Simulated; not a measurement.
Values are calculated unless marked as measured or tabulated.
Species: Rb+. Configuration: [Kr]. Code: a radial shooting solver on a logarithmic mesh with Libxc functionals. Model: scalar-relativistic Kohn-Sham, PBEsol, spin-polarised, spherical densities, finite nucleus; Fermi nuclear charge, rms radius 4.2036 fm.

Local quantities along the radius. ELF = 1/(1 + alpha^2) is the electron localisation function; alpha = (tau - tau_W)/tau_unif compares the Pauli kinetic energy density with that of the uniform gas (summed over spins). tau is taken from the large components.

| r (bohr) | ELF | alpha |
|---|---|---|
| 0.001361 | 1.000 | 0.02011 |
| 0.001772 | 1.000 | 0.02009 |
| 0.002308 | 1.000 | 0.02050 |
| 0.003005 | 1.000 | 0.02144 |
| 0.003913 | 0.999 | 0.02309 |
| 0.005136 | 0.999 | 0.02584 |
| 0.006688 | 0.999 | 0.03009 |
| 0.008708 | 0.999 | 0.03693 |
| 0.01134 | 0.998 | 0.04845 |
| 0.01476 | 0.995 | 0.06908 |
| 0.01923 | 0.988 | 0.1092 |
| 0.02503 | 0.963 | 0.1952 |
| 0.0326 | 0.866 | 0.3934 |
| 0.04245 | 0.592 | 0.8305 |
| 0.05572 | 0.326 | 1.438 |
| 0.07255 | 0.347 | 1.371 |
| 0.09447 | 0.598 | 0.8198 |
| 0.123 | 0.772 | 0.5433 |
| 0.1602 | 0.727 | 0.6135 |
| 0.2086 | 0.397 | 1.232 |
| 0.2716 | 0.277 | 1.617 |
| 0.3536 | 0.589 | 0.8361 |
| 0.4605 | 0.774 | 0.5399 |
| 0.6044 | 0.698 | 0.6570 |
| 0.787 | 0.328 | 1.431 |
| 1.025 | 0.230 | 1.827 |
| 1.334 | 0.689 | 0.6719 |
| 1.738 | 0.848 | 0.4239 |
| 2.263 | 0.755 | 0.5691 |
| 2.946 | 0.422 | 1.169 |
| 3.836 | 0.078 | 3.437 |
| 4.995 | 0.004 | 15.54 |

On this mesh the ELF has minima near r = 0.063, 0.24, 0.89 bohr, which separate the shells, and maxima near 0.14 (0.78), 0.46 (0.77), 1.7 (0.85).

Self-consistent cycle (total energy in hartree, residual of the potential): 1: -2976.318535, 5e+00; 2: -2978.443571, 2e+00; 3: -2979.150952, 4e-01; 4: -2979.163024, 2e-01; 5: -2979.166019, 5e-02; 6: -2979.166399, 2e-02; 7: -2979.166405, 2e-03; 8: -2979.166404, 6e-05; 9: -2979.166404, 5e-06; 10: -2979.166404, 3e-06; 11: -2979.166404, 1e-06; 12: -2979.166404, 1e-08; 13: -2979.166404, 2e-09.

Timing: the calculation behind this needed 0.21 s of wall time on one thread of Arm Neoverse N1. The host was shared, so the time is rough.
